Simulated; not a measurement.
Cs V, 51 electrons, occupied as [Kr] 4d10 5s2 5p3.

Calculated with a radial shooting solver on a logarithmic mesh with Libxc functionals: Dirac Kohn-Sham, LDA (Slater exchange, VWN5 correlation), spin-unpolarised, spherical densities, point nucleus; open shells fill j = l - 1/2 first.

Energy parts (hartree):
part                       energy
total                  -7780.3186
kinetic                 8284.2127
electron-nucleus      -18845.5805
Hartree                 2966.1879
exchange-correlation    -185.1387

Orbitals (lengths in bohr, moments of r in powers of bohr; r(max) is where P^2 peaks):
| orbital | occ. | eigenvalue (hartree) | r(max) | <r^2> | <r^4> | <r> |
|---|---|---|---|---|---|---|
| 1s1/2 | 2 | -1314.806 | 0.01680 | 0.0009264 | 2.252e-06 | 0.02613 |
| 2s1/2 | 2 | -207.5625 | 0.09511 | 0.01479 | 0.0003778 | 0.1118 |
| 2p1/2 | 2 | -195.4563 | 0.07270 | 0.01089 | 0.0002395 | 0.09406 |
| 2p3/2 | 4 | -182.5268 | 0.07769 | 0.01217 | 0.0002916 | 0.09995 |
| 3s1/2 | 2 | -44.40422 | 0.2730 | 0.1024 | 0.01593 | 0.2991 |
| 3p1/2 | 2 | -39.33777 | 0.2594 | 0.09705 | 0.01501 | 0.2890 |
| 3p3/2 | 4 | -36.86080 | 0.2704 | 0.1049 | 0.01746 | 0.3008 |
| 3d3/2 | 4 | -27.92525 | 0.2184 | 0.08719 | 0.01383 | 0.2715 |
| 3d5/2 | 6 | -27.39874 | 0.2215 | 0.08945 | 0.01449 | 0.2752 |
| 4s1/2 | 2 | -9.65174 | 0.6425 | 0.5446 | 0.4342 | 0.6943 |
| 4p1/2 | 2 | -7.83120 | 0.6560 | 0.5898 | 0.5247 | 0.7197 |
| 4p3/2 | 4 | -7.31995 | 0.6804 | 0.6359 | 0.6097 | 0.7474 |
| 4d3/2 | 4 | -4.35154 | 0.7151 | 0.7945 | 1.041 | 0.8265 |
| 4d5/2 | 6 | -4.26627 | 0.7234 | 0.8140 | 1.093 | 0.8367 |
| 5s1/2 | 2 | -2.42930 | 1.500 | 2.997 | 12.87 | 1.637 |
| 5p1/2 | 2 | -1.93072 | 1.640 | 3.674 | 19.62 | 1.810 |
| 5p3/2 | 1 | -1.84954 | 1.700 | 3.931 | 22.39 | 1.873 |
| 5d3/2 | 0 | -1.14985 | 2.142 | 6.447 | 61.66 | 2.392 |
| 5d5/2 | 0 | -1.13942 | 2.163 | 6.559 | 63.73 | 2.413 |
| 4f5/2 | 0 | -1.13829 | 0.8927 | 2.393 | 12.93 | 1.370 |
| 4f7/2 | 0 | -1.13239 | 0.8996 | 2.425 | 13.24 | 1.379 |
| 6s1/2 | 0 | -0.97699 | 3.223 | 12.42 | 211.7 | 3.342 |
| 6p1/2 | 0 | -0.81310 | 3.600 | 15.50 | 331.8 | 3.728 |
| 6p3/2 | 0 | -0.78981 | 3.703 | 16.33 | 367.7 | 3.827 |

The highest occupied level is 5p3/2 at -50.329 eV. For comparison, the ionisation energy in NIST's Atomic Spectra Database is 56 eV (theoretical). In exact Kohn-Sham theory the highest level is minus the ionisation energy, but local and semilocal functionals leave it too shallow, through self-interaction and a potential that decays too fast; potentials with the right tail come closer. The density falls to 0.001 e/bohr^3 at r = 3.40 bohr.

Beside tabulated values, note that spin-unpolarised runs miss the spin-polarisation part of the exchange energy of open shells.

Time and hardware: the run behind this took 0.22 s of wall time on one thread (processor not recorded).
